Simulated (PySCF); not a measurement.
# Radial density of Fm⁵⁸⁺ (fermium, charge +58)

r2SCANh, [Kr] 4d6, high-spin 5D determinant. All numbers are calculated (PySCF 2.14, the spin-free X2C one-electron Hamiltonian (Gaussian nucleus), in an even-tempered Gaussian basis (18 s from 8.9 bohr⁻², ratio 2.5; 14 p from 12 bohr⁻², ratio 2.5; 8 d from 12 bohr⁻², ratio 2.5; 4 f from 51 bohr⁻², ratio 2.7; 3 g from 76 bohr⁻², ratio 2.7)).

| r (bohr) | 4πr²ρ (e/bohr) | 4πr²(ρα − ρβ) |
| --- | --- | --- |
| 0.0114 | 136.6 | 0.0134 |
| 0.0192 | 139.4 | 0.1548 |
| 0.0323 | 197.6 | 1.2410 |
| 0.0543 | 165.8 | 5.5167 |
| 0.0913 | 179.1 | 7.2045 |
| 0.154 | 111.4 | 0.3467 |
| 0.258 | 77.24 | 19.2032 |
| 0.435 | 13.72 | 4.0454 |
| 0.731 | 0.03747 | 0.0149 |

Densities and radii are taken from the X2C orbitals without a picture-change correction, which distorts them close to the nucleus.

Spin-orbit coupling is strong in this species (close to jj coupling), so the high-spin LS determinant is a model state, not a physical level.
